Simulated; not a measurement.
Relaxation of Ga(OH)3 (start shape: T-shaped; pre-relaxed with PBE/def2-TZVP). Method: frozen-core MP2/def2-TZVP, restricted.

Input:
```yaml
crystal:
  periodic: [false, false, false]
  atoms:
    - { symbol: Ga, position_ang: [-0.001154, 0.0, -0.000342] }
    - { symbol: O, position_ang: [-0.849575, 0.0, 1.584787] }
    - { symbol: H, position_ang: [-1.814686, 0.0, 1.465493] }
    - { symbol: O, position_ang: [-0.94644, 0.0, -1.52973] }
    - { symbol: H, position_ang: [-0.357225, 0.0, -2.303435] }
    - { symbol: O, position_ang: [1.795905, 0.0, -0.056566] }
    - { symbol: H, position_ang: [2.173275, 0.0, 0.839693] }
basis:
  gaussian: { orbitals: def2-TZVP }
correlation:
  method: mp2
scf:
  omitted_lower_state_checks: [cluster_reference, increment]
magnetization:
  spin_polarized: false
relax:
  f_tol: 0.004
  max_steps: 150
  escape_saddle: false
```

Output:

```
[...]
these checks for a lower state are left out or cut short: cluster_reference, increment
integrals: 0.18 GiB planned
1171 factors; integrals over basis functions are off by at most 3.4e-4 eV
mean field: 0.64 GiB planned
mean field evaluation 1: about -58492.3857 eV, gradient 6.0e1 eV
mean field evaluation 2: about -58492.5280 eV, gradient 6.0e1 eV
mean field evaluation 4: about -58498.4273 eV, gradient 3.4e0 eV
mean field evaluation 8: about -58498.4843 eV, gradient 6.4e-1 eV
mean field evaluation 16: about -58498.4852 eV, gradient 5.1e-6 eV
mean field -58498.48522159 eV, -2149.7796801961 hartree, gradient 5.1e-6 eV, S^2 0.000000; 0 other end points of the search recorded, 0 dependent functions left out
12 core orbitals not correlated
reference -58498.48522159 eV, -2149.7796801961 hartree; 17, 17 occupied and 130, 130 virtual orbitals, 1171 factors
densities: 0.60 GiB planned
second order -25.79584638 eV of doubles, -0.00000000 eV of singles
the calculation of the forces begins
relax step   1: F+E_penalty+E_count = -58524.28106797 eV  Δ(F+E_penalty+E_count) = +0.000e0 eV  max|allowed force component| = 5.181e-1 eV/Å  Δτ_max = 0.0000 Å  (59 SCF iters, accepted)
these checks for a lower state are left out or cut short: starts, cluster_reference, orbital_swaps, neighbouring_geometries, increment
integrals: 0.18 GiB planned
1171 factors; integrals over basis functions are off by at most 3.2e-4 eV
mean field: 0.64 GiB planned
mean field -58498.53467040 eV, -2149.7814974063 hartree, gradient 2.9e-6 eV, S^2 0.000000; 0 other end points of the search recorded, 0 dependent functions left out
12 core orbitals not correlated
reference -58498.53467040 eV, -2149.7814974063 hartree; 17, 17 occupied and 130, 130 virtual orbitals, 1171 factors
densities: 0.60 GiB planned
second order -25.76229781 eV of doubles, -0.00000000 eV of singles
the calculation of the forces begins
mean field evaluation 32: about -58498.5347 eV, gradient 2.9e-6 eV
relax step   2: F+E_penalty+E_count = -58524.29696821 eV  Δ(F+E_penalty+E_count) = -1.590e-2 eV  max|allowed force component| = 2.585e-1 eV/Å  Δτ_max = 0.0116 Å  (58 SCF iters, accepted)
these checks for a lower state are left out or cut short: starts, cluster_reference, orbital_swaps, neighbouring_geometries, increment
integrals: 0.18 GiB planned
1171 factors; integrals over basis functions are off by at most 3.2e-4 eV
mean field: 0.64 GiB planned
mean field -58498.56398533 eV, -2149.7825747102 hartree, gradient 2.8e-6 eV, S^2 0.000000; 0 other end points of the search recorded, 0 dependent functions left out
12 core orbitals not correlated
reference -58498.56398533 eV, -2149.7825747102 hartree; 17, 17 occupied and 130, 130 virtual orbitals, 1171 factors
densities: 0.60 GiB planned
second order -25.73758930 eV of doubles, -0.00000000 eV of singles
the calculation of the forces begins
relax step   3: F+E_penalty+E_count = -58524.30157463 eV  Δ(F+E_penalty+E_count) = -4.606e-3 eV  max|allowed force component| = 3.512e-2 eV/Å  Δτ_max = 0.0102 Å  (57 SCF iters, accepted)
these checks for a lower state are left out or cut short: starts, cluster_reference, orbital_swaps, neighbouring_geometries, increment
integrals: 0.18 GiB planned
1171 factors; integrals over basis functions are off by at most 3.2e-4 eV
mean field: 0.64 GiB planned
mean field -58498.57712739 eV, -2149.7830576718 hartree, gradient 2.8e-6 eV, S^2 0.000000; 0 other end points of the search recorded, 0 dependent functions left out
12 core orbitals not correlated
reference -58498.57712739 eV, -2149.7830576718 hartree; 17, 17 occupied and 130, 130 virtual orbitals, 1171 factors
densities: 0.60 GiB planned
second order -25.72519333 eV of doubles, -0.00000000 eV of singles
the calculation of the forces begins
relax step   4: F+E_penalty+E_count = -58524.30232071 eV  Δ(F+E_penalty+E_count) = -7.461e-4 eV  max|allowed force component| = 4.118e-2 eV/Å  Δτ_max = 0.0134 Å  (57 SCF iters, accepted)
these checks for a lower state are left out or cut short: starts, cluster_reference, orbital_swaps, neighbouring_geometries, increment
integrals: 0.18 GiB planned
1171 factors; integrals over basis functions are off by at most 3.2e-4 eV
mean field: 0.64 GiB planned
mean field evaluation 64: about -58498.5737 eV, gradient 3.0e-3 eV
mean field -58498.57378828 eV, -2149.7829349619 hartree, gradient 2.8e-6 eV, S^2 0.000000; 0 other end points of the search recorded, 0 dependent functions left out
12 core orbitals not correlated
reference -58498.57378828 eV, -2149.7829349619 hartree; 17, 17 occupied and 130, 130 virtual orbitals, 1171 factors
densities: 0.60 GiB planned
second order -25.72859818 eV of doubles, -0.00000000 eV of singles
the calculation of the forces begins
relax step   5: F+E_penalty+E_count = -58524.30238646 eV  Δ(F+E_penalty+E_count) = -6.575e-5 eV  max|allowed force component| = 6.499e-4 eV/Å  Δτ_max = 0.0020 Å  (58 SCF iters, accepted)
these checks for a lower state are left out or cut short: cluster_reference, increment
integrals: 0.18 GiB planned
1171 factors; integrals over basis functions are off by at most 3.2e-4 eV
mean field: 0.64 GiB planned
mean field evaluation 96: about -58498.5738 eV, gradient 1.2e-2 eV
mean field -58498.57378828 eV, -2149.7829349619 hartree, gradient 2.8e-6 eV, S^2 0.000000; 1 other end points of the search recorded, 0 dependent functions left out
12 core orbitals not correlated
reference -58498.57378828 eV, -2149.7829349619 hartree; 17, 17 occupied and 130, 130 virtual orbitals, 1171 factors
densities: 0.60 GiB planned
second order -25.72859818 eV of doubles, -0.00000000 eV of singles
the calculation of the forces begins
Total energy: -58524.30238646 eV, -2150.7284435055 hartree
Atom 0 at    -0.000014    -0.000000    -0.000026 Å, force     0.000021    -0.000000    -0.000058 eV/Å
Atom 1 at    -0.848083     0.000000     1.561116 Å, force     0.000650     0.000000     0.000081 eV/Å
Atom 2 at    -1.808488     0.000000     1.466989 Å, force    -0.000560    -0.000000    -0.000187 eV/Å
Atom 3 at    -0.927902     0.000000    -1.515095 Å, force    -0.000224     0.000000     0.000631 eV/Å
Atom 4 at    -0.366069     0.000000    -2.299689 Å, force     0.000294    -0.000000    -0.000450 eV/Å
Atom 5 at     1.776016     0.000000    -0.046111 Å, force    -0.000366     0.000000    -0.000545 eV/Å
Atom 6 at     2.174641     0.000000     0.832717 Å, force     0.000185     0.000000     0.000527 eV/Å
Dipole moment:    -0.000023    -0.000000     0.000043 e Å
Checks for a lower state left out: cluster_reference, increment
```

Vibrations at the relaxed geometry, end of the output:

```
densities: 0.60 GiB planned
second order -25.72643782 eV of doubles, -0.00000000 eV of singles
the calculation of the forces begins
Total energy: -58524.30236586 eV, -2150.7284427484 hartree
Atom 0 at    -0.000014     0.000000    -0.000026 Å, force     0.000018    -0.000000    -0.000063 eV/Å
Atom 1 at    -0.848083     0.000000     1.561116 Å, force     0.000645    -0.000000     0.000082 eV/Å
Atom 2 at    -1.808488     0.000000     1.466989 Å, force    -0.000558     0.000000    -0.000185 eV/Å
Atom 3 at    -0.927902     0.000000    -1.515095 Å, force    -0.000225     0.000000     0.000636 eV/Å
Atom 4 at    -0.366069     0.000000    -2.299689 Å, force     0.000296    -0.000000    -0.000453 eV/Å
Atom 5 at     1.776016     0.000000    -0.046111 Å, force    -0.000359    -0.000000    -0.000542 eV/Å
Atom 6 at     2.174641     0.000000     0.832717 Å, force     0.000184     0.000000     0.000524 eV/Å
Dipole moment:    -0.000023    -0.000000     0.000043 e Å
Vibrations: 174.87 174.88 206.73 314.45 350.76 350.90 667.34 735.37 735.37 821.38 852.89 852.91 3845.20 3845.27 3846.64 cm⁻¹, zero-point energy 1.101907 eV
Checks for a lower state left out: cluster_reference, increment
```

Outcome: the intended bonds are there, in a shape that is trigonal planar; minimum. Bonds are judged by distance (1.2 times the sum of covalent radii, 1.32 for bridging hydrogen, 1.5 where pieces are held stiffly; atoms across a flat four-ring of two O, N, S or halogen bridges, and doubly bridged s-block atoms, are not joined).
